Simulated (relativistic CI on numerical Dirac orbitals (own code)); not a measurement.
## Es²⁺: 5d photoemission

Computed with this model: Dirac-Coulomb-Breit CI, separate exchange-only KLI orbitals for each configuration, QED by a radiative potential, multiplet model of photoemission in the sudden approximation, unscaled Slater integrals; configurations [Rn] 5f11 → [Xe] 4f14 5d9 5f11 6s2 6p6; 80 K; Lorentzian 1.12 eV and Gaussian 0.6 eV FWHM. Energies are those of the free ion, without screening or charge transfer. The energies are binding energies and can lie tens of eV above those of solids. S is read from ⟨S²⟩ = S(S + 1).

Computed curve for free ion, scaled to 100 at the maximum (points under 2 are left out and the grid is thinned):

```json
{"Energy (eV)": "140.2", "Intensity": "2.1"}
{"Energy (eV)": "141.2", "Intensity": "2.8"}
{"Energy (eV)": "142.4", "Intensity": "4.4"}
{"Energy (eV)": "143.4", "Intensity": "7.5"}
{"Energy (eV)": "144.4", "Intensity": "16.5"}
{"Energy (eV)": "145.4", "Intensity": "61.1"}
{"Energy (eV)": "146.6", "Intensity": "88.9"}
{"Energy (eV)": "147.6", "Intensity": "88.6"}
{"Energy (eV)": "148.6", "Intensity": "48.4"}
{"Energy (eV)": "149.6", "Intensity": "41.1"}
{"Energy (eV)": "150.8", "Intensity": "32.7"}
{"Energy (eV)": "151.8", "Intensity": "26.5"}
{"Energy (eV)": "152.8", "Intensity": "26.6"}
{"Energy (eV)": "153.8", "Intensity": "36.6"}
{"Energy (eV)": "155.0", "Intensity": "42.6"}
{"Energy (eV)": "156.0", "Intensity": "21.4"}
{"Energy (eV)": "157.0", "Intensity": "27.0"}
{"Energy (eV)": "158.0", "Intensity": "32.3"}
{"Energy (eV)": "159.2", "Intensity": "46.1"}
{"Energy (eV)": "160.2", "Intensity": "51.3"}
{"Energy (eV)": "161.2", "Intensity": "31.8"}
{"Energy (eV)": "162.2", "Intensity": "19.3"}
{"Energy (eV)": "163.4", "Intensity": "26.3"}
{"Energy (eV)": "164.4", "Intensity": "15.9"}
{"Energy (eV)": "165.4", "Intensity": "8.2"}
{"Energy (eV)": "166.4", "Intensity": "8.1"}
{"Energy (eV)": "167.6", "Intensity": "18.5"}
{"Energy (eV)": "168.6", "Intensity": "36.1"}
{"Energy (eV)": "169.6", "Intensity": "53.0"}
{"Energy (eV)": "170.6", "Intensity": "48.2"}
{"Energy (eV)": "171.8", "Intensity": "15.5"}
{"Energy (eV)": "172.8", "Intensity": "18.2"}
{"Energy (eV)": "173.8", "Intensity": "44.7"}
{"Energy (eV)": "174.8", "Intensity": "23.8"}
{"Energy (eV)": "176.0", "Intensity": "33.1"}
{"Energy (eV)": "177.0", "Intensity": "42.8"}
{"Energy (eV)": "178.0", "Intensity": "11.4"}
{"Energy (eV)": "179.0", "Intensity": "5.8"}
{"Energy (eV)": "180.2", "Intensity": "3.4"}
{"Energy (eV)": "181.2", "Intensity": "2.1"}
```

The ground state has S = 1.44, and the centroid lies at 158.68 eV.
